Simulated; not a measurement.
S I, configuration [Ne] 3s2 3p4. All-electron calculation, non-relativistic Kohn-Sham, r2SCAN, spin-polarised, spherical densities, point nucleus; open shells are filled with parallel spins first; meta-GGA in the generalised Kohn-Sham scheme. Program: a radial shooting solver on a logarithmic mesh with Libxc functionals.

Unscreened Slater integrals over Kohn-Sham orbitals (cm^-1). They are taken over the spin-up orbitals.

| integral | value |
|---|---|
| F0(3p,3p) | 98232 |
| F2(3p,3p) | 49027 |
| F0(3p,3s) | 106240 |
| G1(3p,3s) | 69483 |
| F0(3p,2p) | 135040 |
| F2(3p,2p) | 20527 |
| G0(3p,2p) | 7968.2 |
| G2(3p,2p) | 7855.7 |
| F0(3s,3s) | 116410 |
| F0(3s,2p) | 155290 |
| G1(3s,2p) | 10545 |
| F0(2p,2p) | 455410 |
| F2(2p,2p) | 210950 |

Derived for the open shells (J is the average intra-shell exchange parameter used in DFT+U). 3p: J = F2/5 = 9805 cm^-1; in LS coupling 1D lies 6 F2/25 = 11770 cm^-1 above 3P.

Cost: the calculation behind this took 0.14 s of wall time on one thread (processor not recorded).
